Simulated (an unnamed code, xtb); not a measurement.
# C2H2FZn: which of two isomers lies lower

Structure X: `[H]/[C]=[CH]/[Zn][F]`, a doublet. Structure Y: the doublet with the links of `C=[C](F)[Zn]`. Both are isolated molecules in the gas phase, relaxed with PBE0-D3(BJ)/def2-SVP.

Problem. Estimate E(Y) − E(X) at the level CCSD(T)/def2-SVP.

Solution. Calculated at CCSD(T)/def2-SVP: E(Y) − E(X) = +0.175 eV, so structure X lies lower.

Level by level:

| level | geometry | E(Y) − E(X) (eV) | departure from the last row (eV) | job, with rough time for the two |
| --- | --- | --- | --- | --- |
| PBE0-D3(BJ)/def2-SVP | PBE0-D3(BJ)/def2-SVP | −0.005 | −0.180 | optimisation, 62 s |
| HF/def2-SVP | PBE0-D3(BJ)/def2-SVP | +0.321 | +0.146 | part of the CCSD(T) run |
| MP2/def2-SVP | PBE0-D3(BJ)/def2-SVP | +0.146 | −0.029 | part of the CCSD(T) run |
| CCSD(T)/def2-SVP | PBE0-D3(BJ)/def2-SVP | +0.175 |  | single point, 54 s |

As drawn, Y has 1 C–F in place of 1 F–Zn.

PBE0-D3(BJ)/def2-SVP finds them nearly level. The largest departure from CCSD(T)/def2-SVP is that of PBE0-D3(BJ)/def2-SVP, 0.180 eV. Levels run at GFN2-xTB geometries aren't shown.

With harmonic frequencies from PBE0-D3(BJ)/def2-SVP (ideal gas, rigid rotor, one conformer each, 298.15 K, 1 atm): on the last row, ΔE + ΔZPE = +0.277, ΔH = +0.257, ΔG = +0.289 eV.

Open shells are spin-unrestricted, with notable spin contamination under HF/def2-SVP, MP2/def2-SVP, CCSD(T)/def2-SVP. The correlated steps freeze 8 core orbitals; the last core shell of Zn is correlated, in a basis made for valence electrons. Codes used: unnamed code; the last row on 1 thread of Intel(R) Xeon(R) 6975P-C (Granite Rapids) on a shared host.

Run times (inputs of 6 atoms): on one thread of Intel Xeon 6975P-C (Granite Rapids). The machines were shared with other jobs. The unnamed code was a development build.
